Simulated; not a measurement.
Reactions of CHClF$_{4}$OSn (`[F][SnH]([Cl])[O]C(F)(F)F`).

Calculated with an electronic-structure code (gas phase, PBE0-D4/def2-TZVP geometries, no zero-point term in ΔE). CCSD(T)/CBS adds triple-zeta CCSD(T) − MP2 to the extrapolated MP2 energy (def2 sets, frozen cores). This one scheme is used for every species, atoms too. DFT in def2-TZVPP. B3LYP here is the variant with VWN-RPA as its local correlation; programs differ in this. No spin–orbit coupling; open shells (•) take unrestricted orbitals. Spin–orbit coupling would lower the free atoms: a little for C, Cl, F, O; strongly for Sn. Elements past krypton have def2 core potentials. Bonds to Sn are less sure, by a few kJ/mol each and by 10 to 20 or more in all where they break to atoms, as the def2 sets lack core-valence functions. Each species was taken in one conformer, which may not be the lowest.

```json
{"reaction": "`[F][SnH]([Cl])[O]C(F)(F)F` + H₂ → `[F][SnH2][O]C(F)(F)F` + HCl", "CCSD(T)/CBS(def2) (kcal/mol)": "15.1"}
{"reaction": "`[F][SnH]([Cl])[O]C(F)(F)F` + CH₃NH₂ → `C[NH][SnH]([F])[Cl]` + `OC(F)(F)F`", "CCSD(T)/CBS(def2) (kcal/mol)": "4.8"}
{"reaction": "`[F][SnH]([Cl])[O]C(F)(F)F` + `SBCl` → `[F][SnH]([SH])[Cl]` + `FC(F)(F)OBCl`", "CCSD(T)/CBS(def2) (kcal/mol)": "?"}
{"reaction": "`[F][SnH]([Cl])[O]C(F)(F)F` → `F[C](F)F`• + `[O][SnH]([F])[Cl]`•", "CCSD(T)/CBS(def2) (kcal/mol)": "122.8"}
{"reaction": "`[F][SnH]([Cl])[O]C(F)(F)F` → `[F][Sn][Cl]` + `OC(F)(F)F`", "CCSD(T)/CBS(def2) (kcal/mol)": "-4.0"}
{"reaction": "`[F][SnH]([Cl])[O]C(F)(F)F` → C• + Cl• + 4 F• + H• + O• + Sn•", "CCSD(T)/CBS(def2) (kcal/mol)": "784.8"}
{"reaction": "`[F][SnH]([Cl])[O]C(F)(F)F` + CH₃SH → `C[S][SnH]([F])[Cl]` + `OC(F)(F)F`", "CCSD(T)/CBS(def2) (kcal/mol)": "?"}
{"reaction": "`[F][SnH]([Cl])[O]C(F)(F)F` + H₂S → `[F][SnH]([SH])[Cl]` + `OC(F)(F)F`", "CCSD(T)/CBS(def2) (kcal/mol)": "-8.0"}
{"reaction": "`[F][SnH]([Cl])[O]C(F)(F)F` + HCl → `[F][SnH]([Cl])[Cl]` + `OC(F)(F)F`", "CCSD(T)/CBS(def2) (kcal/mol)": "-13.0"}
{"reaction": "`[F][SnH]([Cl])[O]C(F)(F)F` + H–F → `[F][SnH]([F])[O]C(F)(F)F` + HCl", "CCSD(T)/CBS(def2) (kcal/mol)": "?"}
```

**Question.** Fill in the missing values. (An estimate is asked.)

**Answer.** The program gave: `[F][SnH]([Cl])[O]C(F)(F)F` + `SBCl` → `[F][SnH]([SH])[Cl]` + `FC(F)(F)OBCl`: -16.2 kcal/mol; `[F][SnH]([Cl])[O]C(F)(F)F` + CH₃SH → `C[S][SnH]([F])[Cl]` + `OC(F)(F)F`: -9.3 kcal/mol; `[F][SnH]([Cl])[O]C(F)(F)F` + H–F → `[F][SnH]([F])[O]C(F)(F)F` + HCl: +9.2 kcal/mol.

Largest T1 diagnostic: 0.016, for `[F][Sn][Cl]`.

Wall times of runs on species here (2 to 10 atoms): PBE0-D4/def2-TZVPP single point (19 runs), 0.05 to 9.5 s each on 2 to 4 threads, plus one NVIDIA H100 GPU for 2 of the runs; CCSD(T)/def2-TZVPP single point (19 runs), 0.1 s to 4 min each on 2 to 4 threads, plus one NVIDIA H100 GPU for 5 of the runs; PBE0-D4/def2-TZVP relaxation (19 runs), 0.15 s to 2.4 min each on 2 to 4 threads, plus one NVIDIA H100 GPU for 4 of the runs; PBE0-D4/def2-TZVP vibrational analysis (15 runs), 0.15 s to 2.5 min each on 2 to 4 threads. They ran on various AMD EPYC, Arm Neoverse and Intel Xeon processors (where recorded). Some hosts and some GPUs were shared with other jobs. The program was a development build.
